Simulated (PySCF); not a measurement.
HF$_{2}$O, charge +1, singlet, at a GFN2-xTB geometry. Base run: R2SCAN/6-31G** in PySCF.

PySCF was given this input:
```python
from pyscf import gto, scf, dft

mol = gto.M(
    atom='''
F    -0.02102198    1.09099780   -0.29497178
O     0.15918872    0.00284033    0.49466221
F    -0.05000597   -1.09574117   -0.27308818
H    -0.63425824    0.01996772    1.15524200
''',
    basis='6-31g**',
    charge=1,
    verbose=4,
    symmetry=True,
)

mf = dft.RKS(mol)
mf.xc = 'r2scan'
mf.kernel()
mf.analyze()
```

Each row names what was changed in the base input (with any setting that the change needs).

```
change                     ΔE vs base (eV)  point group used  SCF cycles        outcome
-------------------------  ---------------  ----------------  ----------  -------------
base                                  0.00                Cs           8      converged
irrep_nelec = A':14 A":12            14.31                Cs           9      converged
symmetry = off                        0.00                C1           9      converged
irrep_nelec = A':18 A":8                 -                 -          50  not converged
```
